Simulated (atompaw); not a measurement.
# Pseudopotential generation for praseodymium: PAW (atompaw), PBE, non-relativistic.

atompaw 4.2.0.5 was run on this input:

```
Pr 59
GGA-PBE loggrid 2001 logderivrange -5 5 251
6 6 5 4 0 0
6 0 1.5
6 1 0
5 2 0
4 3 3
0 0 0
c
c
c
c
v
v
c
c
c
v
v
c
c
v
v
3
3.00 2.80 2.15 1.70
n
n
y
1.4
n
y
1.5
n
bloechl sinc
bessel
PWSCFOUT
UPFDX 0.0125d0 UPFXMIN -7.d0 UPFZMESH 59.d0
END
```

Command:

```bash
atompaw < Pr.input > Pr.log
```

Resulting log (summary file):

```
Completed calculations for Pr (AE)

 Exchange-correlation type: GGA, Perdew-Burke-Ernzerhof

 Radial integration grid is logarithmic
 r0 =   1.1407368E-04 h =   6.7303470E-03   n =      2001 rmax =   8.0000000E+01

 Non-relativistic calculation

 AEatom converged in 210 iterations
   nz     =  59.00
   delta  =       8.006263065747E-18

 All Electron Orbital energies:
  n  l      occupancy      energy
  1  0      2.0000000E+00 -2.9176461E+03
  2  0      2.0000000E+00 -4.5539659E+02
  3  0      2.0000000E+00 -9.8146287E+01
  4  0      2.0000000E+00 -1.9415502E+01
  5  0      2.0000000E+00 -2.7869846E+00
  6  0      1.5000000E+00 -3.9804168E-01
  2  1      6.0000000E+00 -4.3117496E+02
  3  1      6.0000000E+00 -8.7622321E+01
  4  1      6.0000000E+00 -1.5461408E+01
  5  1      6.0000000E+00 -1.7505790E+00
  6  1      0.0000000E+00 -2.3669309E-01
  3  2      1.0000000E+01 -6.8026402E+01
  4  2      1.0000000E+01 -8.5142846E+00
  5  2      0.0000000E+00 -3.7270420E-01
  4  3      3.0000000E+00 -4.9420213E-01

 Total energy
   Total                    :   -17847.10139894095119

 ---
 Completed calculations for Pr (SC)

 Exchange-correlation type: GGA, Perdew-Burke-Ernzerhof

 Radial integration grid is logarithmic
 r0 =   1.1407368E-04 h =   6.7303470E-03   n =      2001 rmax =   8.0000000E+01

 Non-relativistic calculation

 SCatom converged in   1 iterations
   nz     =  59.00
   delta  =       1.094455512954E-17

 Valence Electron Orbital energies:
  n  l      occupancy      energy
   5  0      2.0000000E+00 -2.7869846E+00
   6  0      1.5000000E+00 -3.9804168E-01
   5  1      6.0000000E+00 -1.7505790E+00
   6  1      0.0000000E+00 -2.3669309E-01
   5  2      0.0000000E+00 -3.7270420E-01
   4  3      3.0000000E+00 -4.9420213E-01

 Total energy
   Total                    :   -17847.10139894006716
   Valence                  :     -492.14741358948908

 PAW parameters:
       lmax =            3
         rc =    3.0171456802732606
        irc =         1514
   rc_shape =    2.8018348965108939
    rc_vloc =    2.1549742352889245
    rc_core =    1.7026784341275232
   Vloc: truncated form - Vps(r)=A.sin(qr)/r for r<rc
   Projector type: Bloechl + Gram-Schmidt ortho.
   Sinc^2 compensation charge shape zeroed at   2.8018E+00

 Number of basis functions     8
 No.   n  nodes  l      Energy         Cp coeff         Occ
  1    5    4    0   -0.2786985E+01 -0.5189296E+00  0.2000000E+01
  2    6    5    0   -0.3980417E+00 -0.2443380E+01  0.1500000E+01
  3    5    3    1   -0.1750579E+01  0.7829917E+00  0.6000000E+01
  4    6    4    1   -0.2366931E+00  0.1990881E+00  0.0000000E+00
  5    5    2    2   -0.3727042E+00  0.6825831E+00  0.0000000E+00
  6  999    3    2    0.1400000E+01  0.7297458E+00  0.0000000E+00
  7    4    0    3   -0.4942021E+00  0.1051503E+02  0.3000000E+01
  8  999    1    3    0.1500000E+01  0.1762928E+02  0.0000000E+00

 Eigenvalues of overlap operator (in the basis of projectors):
    1        2.97072731E-01
    2        3.15274198E-01
    3        8.76805652E-01
    4        1.78258123E+00
    5        2.65578557E+00
    6        3.44596770E+00
    7        7.62810647E+00
    8        5.66345399E+01

 Orbital leakage outside PAW augmentation regions
   orb  is_core?  %out_of_sphere
   1 0    T           0.00
   2 0    T          -0.00
   3 0    T           0.00
   4 0    T           0.00
   5 0    F           1.40
   6 0    F          85.95
   2 1    T           0.00
   3 1    T           0.00
   4 1    T           0.00
   5 1    F           4.47
   6 1    F          94.31
   3 2    T           0.00
   4 2    T           0.00
   5 2    F          40.32
   4 3    F           1.75

 Summary of PAW energies
   Total valence energy     :   -492.14741419190176
   Smooth energy            :      9.19868563664363
   One center               :   -501.34609982854539
   Smooth kinetic           :     19.53376583115998
   Vloc energy              :     -0.87430585487396
   Smooth exch-corr         :    -12.57910897302251
   One-center xc            :   -404.16668452935323
```

The run took about 4.5 s on one core of a shared server CPU.
